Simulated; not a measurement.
Values are calculated unless marked as measured or tabulated.
All-electron atom: Ga II in [Ar] 3d10 4s2.

Code: a radial shooting solver on a logarithmic mesh with Libxc functionals. Model: Dirac Kohn-Sham, PBEsol, spin-unpolarised, spherical densities, finite nucleus; Fermi nuclear charge, rms radius 3.9973 fm.

Energy parts (hartree):
part                       energy
total                 -1942.32041
kinetic                1980.69825
electron-nucleus      -4679.30169
Hartree                 830.13353
exchange-correlation    -73.85050

Orbitals (lengths in bohr, moments of r in powers of bohr; r(max) is where P^2 peaks):
\begin{tabular}{lrrrrrr}
orbital & occ. & eigenvalue (hartree) & <r^2> & r(max) & <r^4> & small-component weight \\ \hline
1s1/2 & 2 & -375.8161 & 0.003182 & 0.03180 & 0.00002605 & 1.25e-02 \\
2s1/2 & 2 & -46.63529 & 0.05599 & 0.1826 & 0.005447 & 2.41e-03 \\
2p1/2 & 2 & -41.33057 & 0.04360 & 0.1445 & 0.003851 & 2.40e-03 \\
2p3/2 & 4 & -40.31560 & 0.04511 & 0.1474 & 0.004095 & 2.35e-03 \\
3s1/2 & 2 & -5.73434 & 0.4916 & 0.5649 & 0.3930 & 5.44e-04 \\
3p1/2 & 2 & -4.02076 & 0.5336 & 0.5615 & 0.5011 & 4.95e-04 \\
3p3/2 & 4 & -3.88746 & 0.5509 & 0.5698 & 0.5346 & 4.82e-04 \\
3d3/2 & 4 & -1.01914 & 0.8452 & 0.5310 & 1.889 & 3.47e-04 \\
3d5/2 & 6 & -1.00214 & 0.8589 & 0.5339 & 1.955 & 3.44e-04 \\
4s1/2 & 2 & -0.60125 & 5.613 & 1.849 & 51.61 & 5.77e-05 \\
\end{tabular}

The highest occupied level is 4s1/2 at -16.361 eV. Summed over all electrons, <r^2> = 24.40 bohr^2, which gives a Langevin (diamagnetic) susceptibility term of -19.3 x 10^-6 cm^3/mol.

The calculation behind this took 0.12 s (wall time) on one thread (processor not recorded).
